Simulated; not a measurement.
Problem. Method: scalar-relativistic Kohn-Sham, LDA (Slater exchange, Perdew-Wang correlation), spin-polarised, spherical densities, finite nucleus; open shells are filled with parallel spins first; Fermi nuclear charge, rms radius of each element as measured or else 0.836 A^(1/3) + 0.57 fm; computed with a radial shooting solver on a logarithmic mesh with Libxc functionals. Response by self-consistent Sternheimer equations with the Hartree and adiabatic LDA kernel, the relativistic mass of each level held fixed and spin-orbit coupling left out. For heavy and open-shell atoms this level of theory can miss by tens of per cent. Estimate the static dipole polarisabilities of Ga3+ ([Ar] 3d10) and Ni ([Ar] 3d8 4s2) and the C6 coefficients of the three pairs.

Solution. alpha = 1.491 and 43.91 bohr^3; C6 = 3.351 (Ga3+-Ga3+), 22.99 (Ga3+-Ni), 343.8 (Ni-Ni) hartree bohr^6.

Run times: of two timed runs behind this, the shorter took 0.57 s of wall time and the longer 0.7 s, on one thread (processor not recorded).
